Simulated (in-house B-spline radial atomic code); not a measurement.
Spin-orbit splittings of orbital energies (j = l + 1/2 less j = l - 1/2) and ratios of mean radii (lower j over upper j) along the 33-electron series, configuration [Ar] 3d10 4s2 4p3. Computed with an all-electron radial atomic-structure program (B-spline basis): Dirac-Hartree-Fock, average of the configuration, finite nuclei.

For ions that NIST doesn't list, the configuration is carried over from the isoelectronic series.

```tsv
ion	Z	splitting of 4p (eV)	radius ratio of 4p	splitting of 3d (eV)	radius ratio of 3d	splitting of 2p (eV)	radius ratio of 2p
Fm67+	100	499.74	0.90348	280.84	0.95612	5873.08	0.77781
Md68+	101	528.56	0.90091	294.23	0.95518	6186.52	0.7722
No69+	102	558.88	0.89827	308.11	0.95423	6515.66	0.76647
Lr70+	103	590.76	0.89557	322.48	0.95327	6861.19	0.76062
Rf71+	104	624.32	0.89279	337.36	0.95229	7224.31	0.75463
Db72+	105	659.62	0.88994	352.77	0.95131	7605.84	0.74851
Sg73+	106	696.77	0.88701	368.71	0.95031	8006.83	0.74225
Bh74+	107	735.86	0.884	385.2	0.94931	8428.38	0.73585
Hs75+	108	777.02	0.88091	402.25	0.94829	8871.79	0.7293
Mt76+	109	820.3	0.87774	419.88	0.94725	9337.78	0.72261
Ds77+	110	865.88	0.87448	438.09	0.94621	9828.29	0.71577
Rg78+	111	913.92	0.87113	456.91	0.94516	10345	0.70875
Cn79+	112	964.5	0.86768	476.34	0.94409	10889	0.70157
Fl81+	114	1073.99	0.86048	517.12	0.94192	12066.6	0.68669
Mc82+	115	1133.26	0.85671	538.49	0.94082	12704.3	0.67896
Lv83+	116	1195.74	0.85284	560.53	0.93971	13377.1	0.67106
Ts84+	117	1261.69	0.84884	583.26	0.93858	14087.9	0.66295
Og85+	118	1331.31	0.84473	606.69	0.93745	14839.1	0.65463
```

With what power of Z does the column «splitting of 3d (eV)» change over this range?

A fit of the logarithm of its size against log Z from Z = 100 to 118 has slope 4.65. An unscreened hydrogenic electron would give 4 at low Z; screening makes the apparent power larger near the neutral end, and relativity raises it again at high Z.

Run times: 18 timed runs behind this needed 0.28 to 1 s of wall time each (median 0.61 s), on one thread (processor not recorded).
